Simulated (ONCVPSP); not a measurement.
nobelium (No): what ONCVPSP 4.0.1 does with a changed input

Command:

```bash
oncvpsp.x < No.dat > No.out
```

Input:

```
# ATOM AND REFERENCE CONFIGURATION
# atsym  z   nc   nv     iexc    psfile
  No 102.00   12    5  -116133      upf
#
#   n    l    f
    1    0    2.00
    2    0    2.00
    2    1    6.00
    3    0    2.00
    3    1    6.00
    3    2   10.00
    4    0    2.00
    4    1    6.00
    4    2   10.00
    4    3   14.00
    5    0    2.00
    5    1    6.00
    5    2   10.00
    5    3   14.00
    6    0    2.00
    6    1    6.00
    7    0    1.00
#
# PSEUDOPOTENTIAL AND OPTIMIZATION
# lmax
    3
#
#   l,   rc,      ep,       ncon, nbas, qcut
    0    2.00    0.00    4    9    6.20
    1    1.60    0.00    4    8    4.80
    2    1.15    0.00    5    9   14.10
    3    1.10    0.00    4    9   16.70
#
# LOCAL POTENTIAL
# lloc, lpopt,  rc(5),   dvloc0
    3    5    1.10    0.00
#
# VANDERBILT-KLEINMAN-BYLANDER PROJECTORs
# l, nproj, debl
    0    2    1.30
    1    2    3.30
    2    2    1.70
    3    0    3.80
#
# MODEL CORE CHARGE
# icmod, fcfact, rcfact
    4    0.70    0.00
#
# LOG DERIVATIVE ANALYSIS
# epsh1, epsh2, depsh
   -7.00    5.00    0.04
#
# OUTPUT GRID
# rlmax, drl
    6.00    0.00
#
# TEST CONFIGURATIONS
# ncnf
    4
# nvcnf
#   n    l    f
    5
    5    2   10.00
    5    3   14.00
    6    0    2.00
    6    1    6.00
    7    0    2.00
#
    5
    5    2   10.00
    5    3   14.00
    6    0    2.00
    6    1    6.00
    7    0    0.00
#
    5
    5    2   10.00
    5    3   13.00
    6    0    2.00
    6    1    6.00
    7    0    0.00
#
    6
    5    2   10.00
    5    3   14.00
    6    0    2.00
    6    1    6.00
    7    0    0.00
    7    1    1.00
#
```

This is an input that runs to its end, with one change: drl set to zero. The unchanged file is no sound one. Note: ghosts flagged at negative energy: s at -432.7 eV, p at -128.5 eV; GHOST(+) flags only above 600 eV. A true bound ghost makes a file unfit for plane-wave use.

Problem. How does the run end?

Solution. The program refuses the input: "test_data: must have drl > 0.0".

```
ONCVPSP  (Optimized Norm-Conservinng Vanderbilt PSeudopotential)
scalar-relativistic version 4.0.1

test_data: must have drl > 0.0
ERROR: test_data found   1 ERROR; stopping
```
